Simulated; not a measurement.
Reactions of BFH4OSn (`[BH2][SnH]([OH])[F]`).

Isolated molecules relaxed with PBE0-D4/def2-TZVP; ΔE leaves out vibrations. CCSD(T)/CBS is the MP2 limit (def2-TZVPP, def2-QZVPP) plus CCSD(T) − MP2 in def2-TZVPP, frozen cores. This one scheme is used for every species. DFT in def2-TZVPP. def2 core potentials past Kr. For Sn outer-core shells are correlated without core-valence functions, which leaves a few kJ/mol of doubt a bond. Each species was taken in one conformer, which may not be the lowest.

| reaction | ωB97M-V (eV) | B2PLYP (eV) | PBE0-D4 (eV) | PBE-D4 (eV) |
| --- | --- | --- | --- | --- |
| `[BH2][SnH]([OH])[F]` + `C[SiH2]O` → `BO[SiH2]C` + `[OH][SnH2][F]` | -1.58 | -1.59 | -1.52 | -1.51 |
| `[BH2][SnH]([OH])[F]` + `[OH][Al]([Cl])[Cl]` → `B[O][Al]([Cl])[Cl]` + `[OH][SnH2][F]` | -1.52 | -1.54 | -1.47 | -1.44 |
| `[BH2][SnH]([OH])[F]` + CH₃NH₂ → `BNC` + `[OH][SnH2][F]` | -1.76 | -1.75 | -1.73 | -1.75 |
| `[BH2][SnH]([OH])[F]` + `C=CS` → `BSC=C` + `[OH][SnH2][F]` | -1.21 | -1.21 | -1.24 | -1.26 |
| `[BH2][SnH]([OH])[F]` + `BC(C)F` → `BC(B)(C)F` + `[OH][SnH2][F]` | -0.20 | -0.05 | -0.24 | -0.32 |
| `[BH2][SnH]([OH])[F]` + `COCN` → `BNCOC` + `[OH][SnH2][F]` | -1.62 | -1.61 | -1.58 | -1.59 |

Problem. Give the CCSD(T)/CBS values in the same order. (Estimate.)

Solution. The program gave: -1.51, -1.45, -1.67, -1.17, -0.07, -1.54 eV.

Largest T1 diagnostic: 0.014, for `[OH][SnH2][F]`.

Wall-clock times of runs on species here (5 to 13 atoms): PBE-D4/def2-TZVPP single point (14 runs), 0.7 to 4.2 s each; PBE0-D4/def2-TZVP vibrational analysis (11 runs), 20 s to 2.4 min each. They ran on 2 to 4 threads of various AMD EPYC, Arm Neoverse and Intel Xeon processors (where recorded). Some hosts were shared with other jobs. The program was a development build.
